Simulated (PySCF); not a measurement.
# Inner-shell spinors of the heavy atoms in SMILES [F][GaH][C]#C, C2H2FGa

Structure with atom numbers: `[CH:1]#[C:2][GaH:3][F:4]`. Each H is labelled by its parent atom.

Method: core levels at PBE0/pcJ-1 (dyall-v2z on Ga), gas phase, Gaussian nuclear model, PBE0-D3(BJ)/def2-SVP geometry; PySCF integrals, density fitting.

Spinor energies are not binding energies: they lack relaxation and carry the functional's self-interaction error, while the splittings of deep shells compare well with spectra.

Q: List the spinor energies −ε of Ga3 between 25 eV and 9 keV with their spin–orbit splittings (2c X2C, spin–orbit coupling included (SNSO)).

A: 
```tsv
shell	−ε (eV)	splitting (eV)
2s	1282.1	
2p1/2	1133.6	27.55
2p3/2	1106.0	
3s	156.91	
3p1/2	108.53	3.69
3p3/2	104.83
```

Q: What binding energies does ΔSCF with one localised hole give?

A: 
```tsv
atom	line	binding energy (eV)	−ε less binding energy (eV)	partner line (eV)
Ga3	2p3/2	1122.05	-16.00	2p1/2 1149.60
```

−ε falls short of the binding energy where the functional's self-interaction lifts the orbital by more than relaxation lowers the ion. The partner line adds the orbital splitting. Absolute values are off by a few eV, shifts between compounds are better.

Timing: the PySCF run behind this (6 atoms in its input) needed 27 s (wall time) on one thread of Arm Neoverse V2, with a peak memory of 0.88 GiB. The host was shared with other jobs.
